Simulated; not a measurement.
One geometry of C₅₄H₂₀S₁₈, several levels of theory.

```yaml
crystal:
  periodic: [false, false, false]
  atoms:
    - {symbol: C, position_ang: [26.527909, 0.662331, 1.696180]}
    - {symbol: C, position_ang: [25.723626, 1.580566, 1.047202]}
    - {symbol: C, position_ang: [24.354295, 1.198257, 1.123801]}
    - {symbol: S, position_ang: [22.851444, 1.864535, 0.553312]}
    - {symbol: C, position_ang: [21.935781, 0.522017, 1.253214]}
    - {symbol: C, position_ang: [20.499361, 0.468752, 1.124758]}
    - {symbol: C, position_ang: [19.624936, -0.461186, 1.693931]}
    - {symbol: C, position_ang: [18.280241, -0.193593, 1.349848]}
    - {symbol: S, position_ang: [16.746889, -0.933527, 1.716457]}
    - {symbol: C, position_ang: [15.881940, 0.284683, 0.764598]}
    - {symbol: C, position_ang: [14.447395, 0.227649, 0.672643]}
    - {symbol: C, position_ang: [13.570772, -0.652418, 1.314301]}
    - {symbol: C, position_ang: [12.223324, -0.386410, 0.980421]}
    - {symbol: S, position_ang: [10.687087, -1.075469, 1.424382]}
    - {symbol: C, position_ang: [9.822040, 0.088846, 0.408269]}
    - {symbol: C, position_ang: [8.385857, 0.049260, 0.342364]}
    - {symbol: C, position_ang: [7.508464, -0.825012, 0.991216]}
    - {symbol: C, position_ang: [6.159234, -0.539982, 0.680454]}
    - {symbol: S, position_ang: [4.620747, -1.215449, 1.138801]}
    - {symbol: C, position_ang: [3.756736, -0.041983, 0.132672]}
    - {symbol: C, position_ang: [2.319930, -0.070485, 0.073512]}
    - {symbol: C, position_ang: [1.442360, -1.011014, 0.620867]}
    - {symbol: C, position_ang: [0.093072, -0.689137, 0.347727]}
    - {symbol: S, position_ang: [-1.446136, -1.411603, 0.721944]}
    - {symbol: C, position_ang: [-2.308833, -0.136595, -0.151831]}
    - {symbol: C, position_ang: [-3.746332, -0.144524, -0.227989]}
    - {symbol: C, position_ang: [-4.582715, 0.873327, -0.698485]}
    - {symbol: C, position_ang: [-5.944517, 0.504854, -0.627655]}
    - {symbol: S, position_ang: [-7.451760, 1.277979, -1.031479]}
    - {symbol: C, position_ang: [-8.374459, -0.129719, -0.482181]}
    - {symbol: C, position_ang: [-9.812544, -0.134830, -0.550254]}
    - {symbol: C, position_ang: [-10.678788, -1.186827, -0.233641]}
    - {symbol: C, position_ang: [-12.031302, -0.823220, -0.415955]}
    - {symbol: S, position_ang: [-13.559524, -1.633598, -0.213804]}
    - {symbol: C, position_ang: [-14.443490, -0.193609, -0.745974]}
    - {symbol: C, position_ang: [-15.880309, -0.226715, -0.808678]}
    - {symbol: C, position_ang: [-16.736484, -1.288524, -0.502880]}
    - {symbol: C, position_ang: [-18.093030, -0.940265, -0.695004]}
    - {symbol: S, position_ang: [-19.613237, -1.769042, -0.512440]}
    - {symbol: C, position_ang: [-20.508072, -0.336021, -1.040027]}
    - {symbol: C, position_ang: [-21.946709, -0.383955, -1.118089]}
    - {symbol: C, position_ang: [-22.798265, -1.436882, -0.783054]}
    - {symbol: C, position_ang: [-24.158122, -1.104425, -1.008857]}
    - {symbol: S, position_ang: [-25.681209, -1.926494, -0.810730]}
    - {symbol: C, position_ang: [-26.550947, -0.531969, -1.399790]}
    - {symbol: C, position_ang: [-25.727293, 0.525855, -1.738022]}
    - {symbol: C, position_ang: [-24.360604, 0.196199, -1.513258]}
    - {symbol: S, position_ang: [-22.841499, 1.022362, -1.714203]}
    - {symbol: C, position_ang: [-19.654332, 0.727960, -1.340725]}
    - {symbol: C, position_ang: [-18.296428, 0.381910, -1.145847]}
    - {symbol: S, position_ang: [-16.775010, 1.208693, -1.333254]}
    - {symbol: C, position_ang: [-13.579355, 0.859026, -1.061559]}
    - {symbol: C, position_ang: [-12.225033, 0.499148, -0.873986]}
    - {symbol: S, position_ang: [-10.695880, 1.307045, -1.074232]}
    - {symbol: C, position_ang: [-7.537328, -1.148069, -0.013600]}
    - {symbol: C, position_ang: [-6.174794, -0.786049, -0.100218]}
    - {symbol: S, position_ang: [-4.667459, -1.562164, 0.297637]}
    - {symbol: C, position_ang: [-1.429910, 0.805259, -0.696981]}
    - {symbol: C, position_ang: [-0.083154, 0.491045, -0.409013]}
    - {symbol: S, position_ang: [1.455087, 1.219112, -0.779142]}
    - {symbol: C, position_ang: [4.634543, 0.830626, -0.517560]}
    - {symbol: C, position_ang: [5.983172, 0.546778, -0.204359]}
    - {symbol: S, position_ang: [7.520583, 1.226148, -0.658895]}
    - {symbol: C, position_ang: [10.698860, 0.963703, -0.240465]}
    - {symbol: C, position_ang: [12.047191, 0.691946, 0.085588]}
    - {symbol: S, position_ang: [13.583970, 1.383498, -0.354120]}
    - {symbol: C, position_ang: [16.756234, 1.211311, 0.189749]}
    - {symbol: C, position_ang: [18.103131, 0.936476, 0.521803]}
    - {symbol: S, position_ang: [19.637612, 1.673124, 0.156636]}
    - {symbol: C, position_ang: [22.768849, -0.391631, 1.901111]}
    - {symbol: C, position_ang: [24.129968, -0.003775, 1.825932]}
    - {symbol: S, position_ang: [25.637185, -0.665690, 2.398124]}
    - {symbol: H, position_ang: [27.619110, 0.689031, 1.806456]}
    - {symbol: H, position_ang: [26.107983, 2.478139, 0.545917]}
    - {symbol: H, position_ang: [19.960381, -1.285472, 2.335112]}
    - {symbol: H, position_ang: [13.910616, -1.440715, 1.998721]}
    - {symbol: H, position_ang: [7.849392, -1.627312, 1.658695]}
    - {symbol: H, position_ang: [1.783357, -1.891527, 1.181015]}
    - {symbol: H, position_ang: [-4.206537, 1.839504, -1.056531]}
    - {symbol: H, position_ang: [-10.329866, -2.169539, 0.106375]}
    - {symbol: H, position_ang: [-16.376030, -2.267272, -0.160078]}
    - {symbol: H, position_ang: [-22.437344, -2.397481, -0.392500]}
    - {symbol: H, position_ang: [-27.645309, -0.574830, -1.464462]}
    - {symbol: H, position_ang: [-26.096525, 1.483516, -2.126855]}
    - {symbol: H, position_ang: [-20.016590, 1.705674, -1.684561]}
    - {symbol: H, position_ang: [-13.932645, 1.837382, -1.412852]}
    - {symbol: H, position_ang: [-7.913459, -2.101121, 0.377875]}
    - {symbol: H, position_ang: [-1.766294, 1.666190, -1.287644]}
    - {symbol: H, position_ang: [4.294375, 1.626254, -1.193350]}
    - {symbol: H, position_ang: [10.358080, 1.759716, -0.915522]}
    - {symbol: H, position_ang: [16.415055, 2.049077, -0.432490]}
    - {symbol: H, position_ang: [22.397290, -1.297593, 2.395483]}
basis:
  gaussian: {orbitals: def2-mTZVP, fitting: {mean_field: def2-universal-jkfit}, initial_orbitals: start.molden}
hamiltonian: {xc: r2scan, dispersion: d4}
scf: {omitted_lower_state_checks: [starts]}
output: {orbitals: {seedname: orbitals}}
```

The file start.molden holds the orbitals of an earlier run on this structure, at another level or in another basis.

```sh
$ dft run in.yaml --threads 11 --pin off --events-out ev --progress --plain --max-ram 174080MiB --backend cuda --devices 0, --max-vram 75GiB
```

It prints (some lines left out):

```
Functional definition: r2SCAN
  name "r2SCAN"
  cite "Furness, Kaplan, Ning, Perdew & Sun, J. Phys. Chem. Lett. 11, 8208 (2020) doi:10.1021/acs.jpclett.0c02405"
  cite "Furness, Kaplan, Ning, Perdew & Sun, J. Phys. Chem. Lett. 11, 9248 (2020) doi:10.1021/acs.jpclett.0c03077"
  parent r2scan
  parameter k0 = 0.174
  parameter k1 = 0.065
  parameter a1 = 4.9479
  exchange = r2scan_x(k0 = k0, k1 = k1, a1 = a1)
  correlation = r2scan_c
these checks for a lower state are left out or cut short: starts
6714 factors; integrals over basis functions are off by at most 3.1e-1 eV
mean field evaluation 1: about -251301.7625 eV, gradient 4.8e2 eV
mean field evaluation 2: about -251331.5190 eV, gradient 2.5e1 eV
mean field evaluation 4: about -251332.5633 eV, gradient 1.8e-2 eV
mean field evaluation 8: about -251332.6660 eV, gradient 1.9e-5 eV
mean field -251332.66601806 eV, -9236.3051167638 hartree, gradient 2.0e-5 eV, S^2 0.000000; 0 other end points of the search recorded, 0 dependent functions left out
reference -251332.66607299 eV, -9236.3051187826 hartree; 316, 316 occupied and 1166, 1166 virtual orbitals, 6714 factors
Total energy: -251334.21555837 eV, -9236.3620613202 hartree
Checks for a lower state left out: starts
```

Run time 14 s (11 threads of AMD EPYC 7R13 on a shared host and a whole NVIDIA H100 80GB HBM3), peak host memory 1.9 GiB.

The first input with `gaussian: {orbitals: def2-SVP, initial_orbitals: start.molden}`, `correlation: {method: mp2}` and without the key `hamiltonian` (abridged; 78 s):

```
Functional definition: HF
mean field -250562.83220578 eV, -9208.0142459746 hartree, gradient 4.4e-6 eV, S^2 0.000000; unrestricted orbitals would lower it
mean field evaluation 16: about -250563.6145 eV, gradient 2.2e0 eV
unrestricted determinant -250565.50088424 eV, -9208.1123180994 hartree, S^2 6.3152
144 core orbitals not correlated: weight in the atoms' cores, before any rotation towards them, 1.000 or more for the frozen orbitals, at most 0.000 for the correlated occupied ones
second order -255.76393334 eV of doubles, -0.00000000 eV of singles
Total energy: -250818.59613912 eV, -9217.4133971620 hartree
Checks for a lower state left out: starts
```

As the first input, with `gaussian: {orbitals: def2-SVP, fitting: {mean_field: def2-universal-jkfit}, initial_orbitals: start.molden}`, `hamiltonian: {xc: {name: BHLYP}, dispersion: d4}`, `output: {forces: true, orbitals: {seedname: orbitals}}` (abridged; 19 s):

```
Functional definition: BHLYP
mean field -251217.63947214 eV, -9232.0779691693 hartree, gradient 1.5e-5 eV, S^2 0.000000
Total energy: -251224.61005392 eV, -9232.3341333249 hartree
Atom 0 force    -0.391930     0.439400    -0.313633 eV/Å
Atom 1 force     0.587553    -0.467445     0.355507 eV/Å
Atom 2 force    -0.353913    -0.816898     0.452858 eV/Å
Atom 3 force     0.188292    -0.611234     0.390495 eV/Å
Atom 4 force     0.916693    -0.416607     0.365388 eV/Å
Atom 5 force    -0.941808    -0.461950     0.220066 eV/Å
Atom 6 force     0.668567     0.515137    -0.279664 eV/Å
Atom 7 force    -0.310813     0.761365    -0.577727 eV/Å
Atom 8 force     0.193449     0.613466    -0.413396 eV/Å
Atom 9 force     0.957739     0.373452    -0.170675 eV/Å
Atom 10 force    -0.964108    -0.350950     0.203666 eV/Å
Atom 11 force     0.719043     0.485108    -0.319073 eV/Å
Atom 12 force    -0.314604     0.743626    -0.627911 eV/Å
Atom 13 force     0.194202     0.584561    -0.460957 eV/Å
Atom 14 force     0.966661     0.346250    -0.205501 eV/Å
Atom 15 force    -0.969120    -0.341826     0.210986 eV/Å
Atom 16 force     0.719098     0.473163    -0.334784 eV/Å
Atom 17 force    -0.314758     0.752806    -0.620258 eV/Å
Atom 18 force     0.193914     0.583880    -0.460058 eV/Å
Atom 19 force     0.965808     0.341985    -0.211167 eV/Å
Atom 20 force    -0.966675    -0.363738     0.175184 eV/Å
Atom 21 force     0.723113     0.501480    -0.297535 eV/Å
Atom 22 force    -0.343563     0.816461    -0.534677 eV/Å
Atom 23 force     0.219059     0.634971    -0.387638 eV/Å
Atom 24 force     0.978781     0.462733    -0.210732 eV/Å
Atom 25 force    -0.959091     0.477709    -0.275674 eV/Å
Atom 26 force     0.670524    -0.548909     0.294765 eV/Å
Atom 27 force    -0.386061    -0.881475     0.347777 eV/Å
Atom 28 force     0.192597    -0.688376     0.302299 eV/Å
Atom 29 force     0.956826    -0.488064     0.244093 eV/Å
Atom 30 force    -0.968382    -0.497671     0.135631 eV/Å
Atom 31 force     0.671560     0.572488    -0.174195 eV/Å
Atom 32 force    -0.325817     0.900188    -0.325142 eV/Å
Atom 33 force     0.184928     0.703479    -0.230573 eV/Å
Atom 34 force     0.960093     0.406126    -0.093343 eV/Å
Atom 35 force    -0.953504    -0.412802     0.087126 eV/Å
Atom 36 force     0.700502     0.572771    -0.156984 eV/Å
Atom 37 force    -0.326088     0.908977    -0.323256 eV/Å
Atom 38 force     0.179809     0.698758    -0.222388 eV/Å
Atom 39 force     0.928632     0.412799    -0.078200 eV/Å
Atom 40 force    -0.923552    -0.419767     0.087529 eV/Å
Atom 41 force     0.690839     0.571482    -0.165055 eV/Å
Atom 42 force    -0.340273     0.881479    -0.350292 eV/Å
Atom 43 force     0.226064     0.618539    -0.215062 eV/Å
Atom 44 force     0.401881     0.502050    -0.161597 eV/Å
Atom 45 force    -0.592914    -0.550266     0.167308 eV/Å
Atom 46 force     0.312194    -0.874987     0.350721 eV/Å
Atom 47 force    -0.170707    -0.678942     0.239108 eV/Å
Atom 48 force    -0.702037    -0.568116     0.146606 eV/Å
Atom 49 force     0.329630    -0.910102     0.323372 eV/Å
Atom 50 force    -0.179387    -0.709300     0.223197 eV/Å
Atom 51 force    -0.720694    -0.568999     0.154955 eV/Å
Atom 52 force     0.357055    -0.912054     0.329728 eV/Å
Atom 53 force    -0.213505    -0.711070     0.233175 eV/Å
Atom 54 force    -0.666549     0.562394    -0.256386 eV/Å
Atom 55 force     0.382998     0.878525    -0.352646 eV/Å
Atom 56 force    -0.191601     0.691494    -0.294484 eV/Å
Atom 57 force    -0.683788    -0.530102     0.265747 eV/Å
Atom 58 force     0.319021    -0.807369     0.524611 eV/Å
Atom 59 force    -0.195467    -0.633996     0.385132 eV/Å
Atom 60 force    -0.715398    -0.480824     0.324484 eV/Å
Atom 61 force     0.312856    -0.752854     0.617225 eV/Å
Atom 62 force    -0.193374    -0.583489     0.459669 eV/Å
Atom 63 force    -0.714670    -0.475265     0.334381 eV/Å
Atom 64 force     0.311930    -0.743030     0.632015 eV/Å
Atom 65 force    -0.192439    -0.579312     0.460022 eV/Å
Atom 66 force    -0.715196    -0.503272     0.299401 eV/Å
Atom 67 force     0.337313    -0.771759     0.587827 eV/Å
Atom 68 force    -0.218317    -0.605224     0.413607 eV/Å
Atom 69 force    -0.637739     0.486373    -0.386201 eV/Å
Atom 70 force     0.352820     0.811343    -0.451914 eV/Å
Atom 71 force    -0.216917     0.550578    -0.355234 eV/Å
Atom 72 force    -0.582337     0.018388    -0.082767 eV/Å
Atom 73 force    -0.209665    -0.469232     0.264985 eV/Å
Atom 74 force    -0.183316     0.430055    -0.332847 eV/Å
Atom 75 force    -0.193847     0.410227    -0.359443 eV/Å
Atom 76 force    -0.194039     0.419280    -0.349696 eV/Å
Atom 77 force    -0.191980     0.462401    -0.288114 eV/Å
Atom 78 force    -0.206979    -0.502948     0.185357 eV/Å
Atom 79 force    -0.189106     0.511607    -0.177663 eV/Å
Atom 80 force    -0.204601     0.510836    -0.179091 eV/Å
Atom 81 force    -0.204731     0.500951    -0.205893 eV/Å
Atom 82 force     0.585648     0.060036     0.019933 eV/Å
Atom 83 force     0.200255    -0.501157     0.205815 eV/Å
Atom 84 force     0.205607    -0.510494     0.179743 eV/Å
Atom 85 force     0.199892    -0.510489     0.185009 eV/Å
Atom 86 force     0.203979     0.495650    -0.204196 eV/Å
Atom 87 force     0.186159    -0.448364     0.308159 eV/Å
Atom 88 force     0.193457    -0.413027     0.358147 eV/Å
Atom 89 force     0.193662    -0.415139     0.354722 eV/Å
Atom 90 force     0.193064    -0.439121     0.323355 eV/Å
Atom 91 force     0.201591     0.471189    -0.257165 eV/Å
Dipole moment:     0.005189     0.004376     0.008893 e Å
Checks for a lower state left out: starts
```

Geometry: PBE-D4/def2-SVP.

Correlated methods freeze 144 core orbitals. Single mean-field runs in def2-SVP, def2-mTZVP are fitted with def2-universal-jkfit. At MP2/def2-SVP the restricted singlet (for correlated methods, its reference) is unstable: a solution with broken spin symmetry lies lower.
